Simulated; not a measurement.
Neutral berkelium, 97 electrons, occupied as [Rn] 5f9 7s1 6d1 (not the ground configuration).

Method: non-relativistic Kohn-Sham, r2SCAN, spin-polarised, spherical densities, point nucleus; open shells are filled with parallel spins first (spin-orbit coupling, left out, can overturn this in heavy ions); meta-GGA in the generalised Kohn-Sham scheme; relativity is left out, which matters for an element this heavy; computed with a radial shooting solver on a logarithmic mesh with Libxc functionals.

Energy parts (eV):
part                       energy
total                  -791993.49
kinetic                 791841.85
electron-nucleus      -1879450.79
Hartree                 308565.61
exchange-correlation    -12950.15

Orbitals (lengths in bohr, moments of r in powers of bohr):
orbital	occ.	eigenvalue (eV)	<1/r>
1s up	1	-112234.4	96.43
1s down	1	-112234.4	96.43
2s up	1	-19705.75	22.93
2s down	1	-19705.70	22.93
2p up	3	-19093.08	22.97
2p down	3	-19093.05	22.97
3s up	1	-5059.704	9.082
3s down	1	-5058.396	9.083
3p up	3	-4757.206	9.041
3p down	3	-4756.030	9.042
3d up	5	-4192.690	8.991
3d down	5	-4191.865	8.992
4s up	1	-1313.993	4.165
4s down	1	-1313.817	4.164
4p up	3	-1170.948	4.086
4p down	3	-1170.705	4.085
4d up	5	-904.0550	3.938
4d down	5	-903.6327	3.937
4f up	7	-533.5385	3.718
4f down	7	-532.6597	3.717
5s up	1	-286.9061	1.949
5s down	1	-283.0560	1.957
5p up	3	-229.5096	1.861
5p down	3	-225.4608	1.868
5d up	5	-128.2048	1.664
5d down	5	-123.8137	1.671
6s up	1	-37.5497	0.8136
6s down	1	-35.0054	0.7939
6p up	3	-21.8674	0.7126
6p down	3	-19.8387	0.6954
5f up	7	-11.0819	1.192
5f down	2	-6.8368	1.174
7s up	1	-3.1452	0.2504
6d up	1	-1.7418	0.3898

The highest occupied level is 6d up at -1.742 eV. The electron density at the nucleus is 6.599e+05 e/bohr^3. Virial ratio -V/T = 2.00019. Spin moment in Bohr magnetons: 7. Summed over all electrons, <r^2> = 99.46 bohr^2, which gives a Langevin (diamagnetic) susceptibility term of -78.8 x 10^-6 cm^3/mol.

The calculation behind this took 0.21 s on one thread (processor not recorded).
